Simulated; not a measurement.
Values are calculated unless marked as measured or tabulated.
Species: Tb+. Configuration: [Xe] 4f9 6s1 (the NIST ground configuration). Code: a radial shooting solver on a logarithmic mesh with Libxc functionals. Model: scalar-relativistic Kohn-Sham, LDA (Slater exchange, Perdew-Wang correlation), spin-unpolarised, spherical densities, finite nucleus; Fermi nuclear charge, rms radius 5.06 fm.

Normalised radial functions P(r) = r R(r), r in bohr:

| r | 4d | 5p | 4f |
|---|---|---|---|
| 0.001048 | 0.0000 | 0.0011 | 0.0000 |
| 0.00122 | 0.0000 | 0.0014 | 0.0000 |
| 0.001432 | 0.0000 | 0.0018 | 0.0000 |
| 0.001667 | 0.0000 | 0.0024 | 0.0000 |
| 0.001941 | 0.0001 | 0.0031 | 0.0000 |
| 0.00226 | 0.0001 | 0.0040 | 0.0000 |
| 0.002631 | 0.0001 | 0.0051 | 0.0000 |
| 0.003062 | 0.0002 | 0.0066 | 0.0000 |
| 0.003565 | 0.0003 | 0.0086 | 0.0000 |
| 0.00415 | 0.0005 | 0.0111 | 0.0000 |
| 0.00487 | 0.0007 | 0.0145 | 0.0000 |
| 0.00567 | 0.0011 | 0.0187 | 0.0000 |
| 0.006601 | 0.0017 | 0.0239 | 0.0000 |
| 0.007684 | 0.0025 | 0.0305 | 0.0000 |
| 0.008946 | 0.0038 | 0.0388 | 0.0000 |
| 0.01041 | 0.0057 | 0.0490 | 0.0000 |
| 0.01212 | 0.0085 | 0.0614 | 0.0001 |
| 0.01411 | 0.0127 | 0.0762 | 0.0001 |
| 0.01656 | 0.0192 | 0.0947 | 0.0002 |
| 0.01928 | 0.0282 | 0.1147 | 0.0004 |
| 0.02245 | 0.0411 | 0.1367 | 0.0006 |
| 0.02613 | 0.0594 | 0.1597 | 0.0011 |
| 0.03042 | 0.0849 | 0.1820 | 0.0019 |
| 0.03542 | 0.1196 | 0.2011 | 0.0032 |
| 0.04123 | 0.1660 | 0.2137 | 0.0053 |
| 0.048 | 0.2261 | 0.2153 | 0.0088 |
| 0.05633 | 0.3058 | 0.2001 | 0.0147 |
| 0.06557 | 0.3969 | 0.1649 | 0.0237 |
| 0.07634 | 0.5000 | 0.1068 | 0.0375 |
| 0.08887 | 0.6080 | 0.0265 | 0.0582 |
| 0.1035 | 0.7082 | -0.0702 | 0.0884 |
| 0.1204 | 0.7824 | -0.1710 | 0.1311 |
| 0.1402 | 0.8077 | -0.2573 | 0.1895 |
| 0.1632 | 0.7595 | -0.3064 | 0.2661 |
| 0.1916 | 0.6069 | -0.2946 | 0.3679 |
| 0.223 | 0.3564 | -0.2102 | 0.4835 |
| 0.2596 | 0.0139 | -0.0593 | 0.6127 |
| 0.3022 | -0.3861 | 0.1317 | 0.7465 |
| 0.3518 | -0.7882 | 0.3168 | 0.8723 |
| 0.4096 | -1.1268 | 0.4410 | 0.9756 |
| 0.4768 | -1.3437 | 0.4575 | 1.0429 |
| 0.5551 | -1.4068 | 0.3452 | 1.0658 |
| 0.6514 | -1.3121 | 0.1040 | 1.0408 |
| 0.7584 | -1.1081 | -0.1938 | 0.9759 |
| 0.8829 | -0.8489 | -0.4949 | 0.8809 |
| 1.028 | -0.5890 | -0.7389 | 0.7674 |
| 1.197 | -0.3684 | -0.8842 | 0.6464 |
| 1.393 | -0.2060 | -0.9160 | 0.5276 |
| 1.622 | -0.1020 | -0.8465 | 0.4177 |
| 1.888 | -0.0440 | -0.7067 | 0.3212 |
| 2.215 | -0.0154 | -0.5259 | 0.2358 |
| 2.579 | -0.0047 | -0.3586 | 0.1703 |
| 3.002 | -0.0012 | -0.2202 | 0.1189 |
| 3.495 | -0.0002 | -0.1205 | 0.0798 |
| 4.069 | 0.0000 | -0.0580 | 0.0510 |
| 4.737 | 0.0000 | -0.0241 | 0.0307 |
| 5.515 | 0.0000 | -0.0084 | 0.0170 |
| 6.42 | 0.0000 | -0.0024 | 0.0086 |
| 7.534 | 0.0000 | -0.0005 | 0.0037 |
| 8.771 | 0.0000 | -0.0001 | 0.0014 |
| 10.21 | 0.0000 | 0.0000 | 0.0005 |
| 11.89 | 0.0000 | 0.0000 | 0.0001 |

4d: eigenvalue -153.20 eV, 1 radial node at r = 0.261 bohr, <r> = 0.624 bohr, 90 % of the charge inside 0.939 bohr. 5p: eigenvalue -31.426 eV, 3 radial nodes at r = 0.0928, 0.273, 0.689 bohr, <r> = 1.57 bohr, 90 % of the charge inside 2.32 bohr. 4f: eigenvalue -9.674 eV, 0 radial nodes, <r> = 0.902 bohr, 90 % of the charge inside 1.59 bohr.

Cost: the run behind this took 0.15 s of wall time on one thread (processor not recorded).
